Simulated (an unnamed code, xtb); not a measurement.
One start, two levels: [Al(OSiH3)2]+, ligands placed rigidly round Al1: bent 150.

```xyz
11

Al    -0.2086    -0.4915    -0.5190
O     -0.1618     0.9277    -1.2830
Si    -0.1452     2.4775    -2.1058
H      0.8254     2.2189    -3.1641
H      0.2859     3.3459    -1.0175
H     -1.5401     2.5931    -2.5175
O      0.0022    -1.3625     0.8183
Si     0.2123    -2.3149     2.2743
H      0.7391    -1.2985     3.1846
H      1.1539    -3.3402     1.8272
H     -1.1629    -2.7555     2.5026
```
Charge +1, spin multiplicity 1.

With GFN2-xTB in xtb the first stationary point (not proven a minimum (small imaginary modes left: 12i cm⁻¹)) lies 6.91 kcal/mol below the start; the intended bonds are there, in a shape that is linear; point group D3.

Q: What does B3LYP (VWN5)/def2-TZVP, restricted as run in the unnamed code give from the same start?

A: The same connectivity: the first stationary point (very flat minimum (lowest mode 2i cm⁻¹; its symmetry is not resolved)) lies 9.52 kcal/mol below the start; the intended bonds are there, in a shape that is linear; point group D3.
Distances (Å): Al1–O2 1.611, Al1–O7 1.611, O2–Si3 1.704, Si3–H4 1.472, Si3–H5 1.472, Si3–H6 1.472, O7–Si8 1.704, Si8–H9 1.472, Si8–H10 1.472, Si8–H11 1.472; angles (°): O2–Al1–O7 180.0, Al1–O2–Si3 180.0, O2–Si3–H4 105.9, O2–Si3–H5 105.9, O2–Si3–H6 105.9, H4–Si3–H5 112.8, H4–Si3–H6 112.8, H5–Si3–H6 112.8, Al1–O7–Si8 180.0, O7–Si8–H9 105.9, O7–Si8–H10 105.9, O7–Si8–H11 105.9, H9–Si8–H10 112.8, H9–Si8–H11 112.8 (the first ones only).  Bonds are judged by distance (1.2 times the sum of covalent radii, 1.32 for bridging hydrogen, 1.5 where pieces are held stiffly; atoms across a flat four-ring of two O, N, S or halogen bridges, and doubly bridged s-block atoms, are not joined).
